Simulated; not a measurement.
The numbers below are computed, except where a source is named.
Sg V, configuration [Rn] 5f14 6d2. Level of theory: scalar-relativistic Kohn-Sham, PBE, spin-polarised, spherical densities, point nucleus; open shells are filled with parallel spins first (spin-orbit coupling, left out, can overturn this in heavy ions) (a radial shooting solver on a logarithmic mesh with Libxc functionals).

X-ray form factor f0, the Fourier transform of the density (f0(0) = 102):

sin(theta)/lambda (1/angstrom)  f0 (electrons)
0.05                                   101.167
0.1                                     98.798
0.15                                    95.229
0.2                                     90.888
0.25                                    86.178
0.3                                     81.413
0.4                                     72.472
0.5                                     64.813
0.6                                     58.454
0.8                                     48.752
1                                       41.776
1.25                                    35.375
1.5                                     30.392
2                                       22.543

The run behind this needed 0.39 s on one thread (processor not recorded).
